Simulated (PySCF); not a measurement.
C₂H₅BFN, SMILES C=CB(N)F. Heavy atoms are numbered as in [B:1]([F:2])([CH:3]=[CH2:4])[NH2:8]. Hydrogens are named by the atom that carries them.

Geometry optimised at B3LYP-D3(BJ)/def2-SVP. The structure was generated by enumeration, and PubChem lists no compound with its InChIKey, so it may never have been made. One conformer was computed; it need not be the lowest.

Level of theory: PySCF with PBE/def2-TZVP.

Atomic charges (e), one atom of each kind:

```
atom      Löwdin  Mulliken  meta-Löwdin
--------  ------  --------  -----------
B1         -0.86         ?         0.35
F2          0.31     -0.24        -0.30
C3 (CH)    -0.12     -0.22        -0.22
C4 (CH2)   -0.17     -0.22        -0.22
H on C3     0.16         ?         0.12
H on C4     0.12      0.12         0.12
N8 (NH2)    0.07         ?        -0.46
H on N8     0.18         ?         0.24
```

Problem. Some entries are withheld; supply them. (An estimate is asked for; the answer gives what the named calculation found.)

Solution. 
- B1, Mulliken: 0.34
- H on C3, Mulliken: 0.10
- N8 (NH2), Mulliken: -0.44
- H on N8, Mulliken: 0.23

Computed Mayer and Wiberg (Löwdin basis) orders of the bonds:
| bond | Mayer | Wiberg |
|---|---|---|
| B1–F2 | 1.18 | 2.01 |
| B1–C3 | 1.03 | 1.19 |
| C3–C4 | 1.88 | 2.12 |
| B1–N8 | 1.36 | 1.83 |
